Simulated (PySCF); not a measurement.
Species: C₄H₈BBr.
Geometry (PBE0-D3(BJ)/def2-SVP, Å), atoms numbered from 1 in this order:
```
atom  x, y, z in Å
Br1   -3.128    1.056    1.590
B2    -2.408    0.381   -0.048
C3    -0.887    0.396   -0.344
C4    -0.221   -1.011   -0.131
C5     1.032   -0.284    0.390
C6     0.186    0.984    0.596
H7    -3.206   -0.124   -0.800
H8    -0.717    0.702   -1.391
H9    -0.123   -1.658   -1.015
H10   -0.718   -1.587    0.666
H11    1.774   -0.150   -0.413
H12    1.542   -0.714    1.265
H13    0.631    1.948    0.308
H14   -0.191    1.073    1.626
```

Method used: core-valence-separated Tamm–Dancoff BHandHLYP/aug-pcX-1 (pcseg-1 on H, def2-SVPD on Br) in PySCF, non-relativistic, gas phase, PBE0-D3(BJ)/def2-SVP geometry. The energies are unshifted.

The lowest roots of each edge with f over 0.003 (five at most, numbered afresh; weaker and dark ones are left out), with transition dipoles (au) in the frame of the coordinates:

```tsv
root	edge	E (eV)	f	μx	μy	μz
1	C	284.56	0.0171	-0.0405	0.0281	-0.0041
2	C	285.23	0.0081	-0.0244	-0.0230	-0.0055
3	C	285.30	0.0181	-0.0031	-0.0119	0.0493
4	C	285.55	0.0101	0.0320	-0.0181	-0.0095
5	C	285.59	0.0113	-0.0112	-0.0386	0.0012
6	B	186.61	0.0931	0.0222	-0.1268	0.0615
7	B	191.33	0.0525	-0.0356	0.0349	0.0934
8	B	192.10	0.0099	-0.0409	-0.0117	-0.0172
9	B	192.92	0.0124	0.0001	-0.0284	-0.0426
```

Problem. Molecules are fixed in this frame and the field points along x. What effective strengths 3 f cos²θ do the roots have (θ between field and μ)?

Solution. root 1 (C4): 0.034, root 2 (C5): 0.012, root 3 (C3): 0.000, root 4 (C5): 0.021, root 5 (C6): 0.003, root 6 (B2): 0.007, root 7 (B2): 0.018, root 8 (B2): 0.024, root 9 (B2): 0.000. Root 1 is the strongest. Averaged over all orientations cos²θ is 1/3, which gives f back.

 Relativistic effects, spin–orbit coupling among them, are left out although an element past zinc is present.

One conformer stands for the species.

The PySCF run behind this (14 atoms in its input) took 21 s on one thread of Arm Neoverse V1, with a peak memory of 0.95 GiB. The host was shared, so the time is rough.
